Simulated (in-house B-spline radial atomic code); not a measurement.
Group 7, 1+ ions: the gap between the outer s and d levels

Computed with an all-electron radial atomic-structure program (B-spline basis): non-relativistic Hartree-Fock (point nucleus) and Dirac-Hartree-Fock (finite nucleus), averages of the listed configurations; Dirac values are occupation-weighted means over j unless j is named.

| ion | configuration | ε(s) NR | ε(s) Dirac | gap NR | gap Dirac | spin-orbit splitting |
| --- | --- | --- | --- | --- | --- | --- |
| Mn+ | [Ar] 3d5 4s1 | -14.33 | -14.48 | -8.965 | -8.535 | 0.121 |
| Tc+ | [Kr] 4d5 5s1 | -13.18 | -13.65 | -7.088 | -6.045 | 0.289 |
| Re+ | [Xe] 4f14 5d5 6s1 | -13.06 | ? | -6.33 | ? | ? |
| Bh+ | [Rn] 5f14 6d4 7s2 | -12.77 | -17.14 | -9.044 | -0.42 | 1.53 |

Energies in eV; the gap is ε(d) - ε(s), and the splitting is ε(l + 1/2) - ε(l - 1/2) of that shell. These are orbital energies, not promotion energies or level intervals; in light atoms the splitting exceeds the observed fine structure.

Question: What are the Dirac values for Re+?

Answer: ε(6s) = -14.88 eV, a gap of -3.015 eV and a 5d splitting of 0.871 eV.

Question: What does the relativistic change of the gap mean for the chemistry?

Answer: In Re+ relativity moves the d level up against the s level by 3.31 eV: s is stabilised directly and d destabilised through screening by the contracted s and p shells, which favours s occupation and d participation in bonding.

Time and hardware: 8 timed runs behind this took 0.07 to 2.7 s of wall time each (median 0.79 s), on one thread (processor not recorded).
